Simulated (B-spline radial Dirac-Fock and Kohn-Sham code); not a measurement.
Level of theory: multi-electron Dirac-Fock with separately optimised hole states, Breit and Lamb-shift corrections added in first order; a radial B-spline solver. Correlation energy is missing from these numbers.

Question: An atom or ion in its tabulated ground configuration has these computed binding energies (the last is its least bound level). Which is it?

```
level  binding energy (eV)
    K             170161.0
   L1              38127.1
   M2              13293.1
   M3              11307.4
   M4              10662.8
   M5              10297.4
 N2,3               6103.5
```

Answer: Sg⁷⁵⁺: Z = 106 with 31 electrons, [Ar] 3d10 4s2 4p1. The hydrogen-like estimate √(E/Ry) = 111.8 for the K level lies 5.8 above Z (screening lowers it, relativity raises it); the outermost level, at 6103.5 eV, fixes the charge.

Question: An atom or ion in its tabulated ground configuration has these computed binding energies (the last is its least bound level). Which is it?

```
level  binding energy (eV)
   1s              79693.3
   2s              16909.4
2p1/2              16334.1
   3s               6297.2
3p1/2               6054.1
3p3/2               5654.9
   3d               5268.6
```

Answer: Ir⁵⁴⁺: Z = 77 with 23 electrons, [Ar] 3d5. The hydrogen-like estimate √(E/Ry) = 76.5 for the K level lies 0.5 below Z (screening lowers it, relativity raises it); the outermost level, at 5268.6 eV, fixes the charge.

Question: Identify the element and charge state from the binding energies below (tabulated ground configuration; the least bound level is included).

```
level  binding energy (eV)
   2s               1598.7
2p1/2               1422.9
2p3/2               1387.0
3p3/2                205.2
3d3/2                102.5
3d5/2                101.8
   4s                61.66
```

Answer: As⁴⁺: Z = 33 with 29 electrons, [Ar] 3d10 4s1.

Question: An atom or ion in its tabulated ground configuration has these computed binding energies (the last is its least bound level). Which is it?

| level | binding energy (eV) |
| --- | --- |
| 2s | 6590.4 |
| 2p1/2 | 6200.3 |
| 2p3/2 | 5759.3 |
| 3s | 1476.1 |
| 3d3/2 | 938.0 |
| 4d3/2 | 147.2 |
| 4f | 34.98 |

Answer: Ce³⁺: Z = 58 with 55 electrons, [Xe] 4f1.

Question: Identify the element and charge state from the binding energies below (tabulated ground configuration; the least bound level is included).

| level | binding energy (eV) |
| --- | --- |
| L1 | 6572.6 |
| M1 | 1660.1 |
| M2 | 1500.6 |
| M3 | 1418.9 |
| M5 | 1125.7 |
| N1 | 550.7 |
| N4,5 | 366.0 |

Answer: La¹⁴⁺: Z = 57 with 43 electrons, [Kr] 4d7.
